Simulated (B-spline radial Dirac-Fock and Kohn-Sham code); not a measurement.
# Dipole and non-dipole photoemission parameters of Lr 6s

System: the Lr atom, [Rn] 5f14 7s2 7p1; threshold 78.62 eV (orbital energy of the model). Level of theory: Dirac-Hartree-Slater photoionisation with a Latter tail; cross sections with all multipoles, angular parameters from the dipole term and its interference with E2; an atomic code on a B-spline grid.

Input of the calculation (task.json; shells as n, l, electrons):

```json
{"items": [{
  "Z": 103,
  "q": 0,
  "cfg": [[1, 0, 2], [2, 0, 2], [2, 1, 6], [3, 0, 2], [3, 1, 6], [3, 2, 10], [4, 0, 2], [4, 1, 6], [4, 2, 10], [4, 3, 14], [5, 0, 2], [5, 1, 6], [5, 2, 10], [5, 3, 14], [6, 0, 2], [6, 1, 6], [7, 0, 2], [7, 1, 1]],
  "A": 266,
  "rrms": 5.9465,
  "do": "xps",
  "hv": [59.6, 60, 80, 100, 103.0, 105.0, 135.0, 150, 158.0, 168.0, 178.0, 194.0, 227.0, 236.0, 267.0, 296.0, 301.0, 366.0, 677.0, 800, 1000, 1050.0, 1170.0, 1470.0, 1660.0, 1910.0, 2140.0, 7780.0, 9251.7, 15000]
}]}
```

Run with: `python xray2_run.py task.json out`

| hν (eV) | σ (kb) | β | γ |
| --- | --- | --- | --- |
| 100 | 201 | -0.320 | 0.208 |
| 103 | 186 | -0.368 | 0.192 |
| 105 | 176 | -0.399 | 0.181 |
| 135 | 92.4 | -0.719 | 0.039 |
| 150 | 73.3 | -0.773 | -0.011 |
| 158 | 66.0 | -0.779 | -0.030 |
| 168 | 58.5 | -0.771 | -0.048 |
| 178 | 52.5 | -0.750 | -0.061 |
| 194 | 45.1 | -0.697 | -0.071 |
| 227 | 35.1 | -0.547 | -0.064 |
| 236 | 33.1 | -0.504 | -0.058 |
| 267 | 27.7 | -0.352 | -0.029 |
| 296 | 24.0 | -0.216 | 0.005 |
| 301 | 23.5 | -0.194 | 0.011 |
| 366 | 18.2 | 0.065 | 0.096 |
| 677 | 8.10 | 0.704 | 0.405 |
| 800 | 6.49 | 0.838 | 0.488 |
| 1000 | 4.78 | 0.991 | 0.588 |
| 1050 | ? | ? | ? |
| 1170 | 3.83 | 1.083 | 0.648 |
| 1470 | 2.75 | 1.198 | 0.720 |
| 1660 | 2.30 | 1.251 | 0.748 |
| 1910 | 1.86 | 1.306 | 0.770 |
| 2140 | 1.56 | 1.345 | 0.779 |
| 7780 | 0.187 | 1.635 | 0.319 |
| 9251.7 | 0.138 | 1.659 | 0.199 |
| 15000 | 0.0577 | 1.711 | -0.109 |

**Question.** Give the values at 1050 eV.

**Answer.** σ = 4.46 kb, β = 1.021, γ = 0.607.
